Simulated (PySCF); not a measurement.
Unrelated species, one level of theory. Method used: TDDFT B3LYP/def2-SVPD, vertical, gas phase, core orbitals frozen in the response (PySCF 2.14.0, density-fitted response routines). Geometries: GFN2-xTB; one conformer of each isolated species. Triplets are in the Tamm–Dancoff approximation. 'Strongest' means the level of largest summed f among the lowest 8 singlets; it needn't be the same kind of state in each.

**Question.** Rank by computed LUMO energy, lowest first.
A. `[Si]1(CC=C[C@@H]1C)(O)O`
B. `C#C/C=C(/Cl)[C@H](C)C=O`
C. `FC(C1=C(F)[P@H]1=O)(F)F`
D. `C=CC/C=C\OC=O`
E. `c1pcc(Cl)[nH]1`
F. `C#C[Si@](F)([SiH3])P`

**Answer.** C (-2.01 eV), B (-1.80 eV), F (-1.31 eV), D (-0.98 eV), E (-0.70 eV), A (-0.19 eV).

```json
{"SMILES": "O=[P@@H]1C(F)=C1C(F)(F)F", "LUMO (eV)": "-2.01", "α (au)": "62.7", "strongest (eV)": "7.47", "f (strongest)": "0.06", "S1 (eV)": "5.48", "S1 mainly": "H→L (98%)"}
{"SMILES": "C#C/C=C(/Cl)[C@H](C)C=O", "LUMO (eV)": "-1.80", "α (au)": "103.4", "strongest (eV)": "5.42", "f (strongest)": "0.14", "S1 (eV)": "4.22", "S1 mainly": "H-1→L+1 (32%)"}
{"SMILES": "C#C[Si@](F)([SiH3])P", "LUMO (eV)": "-1.31", "α (au)": "107.1", "strongest (eV)": "6.41", "f (strongest)": "0.29", "S1 (eV)": "5.13", "S1 mainly": "H→L (90%)"}
{"SMILES": "C=CC/C=C\\OC=O", "LUMO (eV)": "-0.98", "α (au)": "83.6", "strongest (eV)": "5.71", "f (strongest)": "0.17", "S1 (eV)": "5.65", "S1 mainly": "H→L (41%)"}
{"SMILES": "Clc1cpc[nH]1", "LUMO (eV)": "-0.70", "α (au)": "79.5", "strongest (eV)": "6.35", "f (strongest)": "0.23", "S1 (eV)": "5.32", "S1 mainly": "H→L+1 (98%)"}
{"SMILES": "C[C@H]1C=CC[Si]1(O)O", "LUMO (eV)": "-0.19", "α (au)": "87.0", "strongest (eV)": "7.08", "f (strongest)": "0.16", "S1 (eV)": "5.93", "S1 mainly": "H→L (96%)"}
```

H and L stand for HOMO and LUMO.

- `O=[P@@H]1C(F)=C1C(F)(F)F`: Löwdin shares by element: HOMO oxygen 44%, carbon 26% or more, phosphorus 17%; LUMO carbon 64% or more, phosphorus 10%, fluorine 9% or more (atoms not listed hold the other 18%).
- `C#C/C=C(/Cl)[C@H](C)C=O`: Löwdin shares by element: HOMO carbon 66% or more (atoms not listed hold the other 34%); LUMO carbon 62% or more (atoms not listed hold the other 38%).
- `C#C[Si@](F)([SiH3])P`: Löwdin shares by element: HOMO phosphorus 48%, silicon 27%, hydrogen 5% or more (atoms not listed hold the other 21%); LUMO silicon 39%, carbon 33% (atoms not listed hold the other 28%).
- `C=CC/C=C\OC=O`: Löwdin shares by element: HOMO carbon 62% or more, oxygen 14% or more (atoms not listed hold the other 24%); LUMO carbon 52% or more, oxygen 19% or more (atoms not listed hold the other 29%).
- `Clc1cpc[nH]1`: Löwdin shares by element: HOMO carbon 44% or more, phosphorus 26%, chlorine 12% (atoms not listed hold the other 19%); LUMO carbon 37% or more, phosphorus 37%, nitrogen 16%.
- `C[C@H]1C=CC[Si]1(O)O`: Löwdin shares by element: HOMO carbon 81% or more (atoms not listed hold the other 19%); LUMO oxygen 32%, silicon 24%, hydrogen 12% or more (atoms not listed hold the other 32%).

Run times: 6 timed runs behind this (TDDFT B3LYP/def2-SVPD; inputs of 9 to 18 atoms) needed 12 to 84 s of wall time each (median 44 s), on one thread of various Arm Neoverse processors (where recorded). Some hosts were shared, so the times are rough.
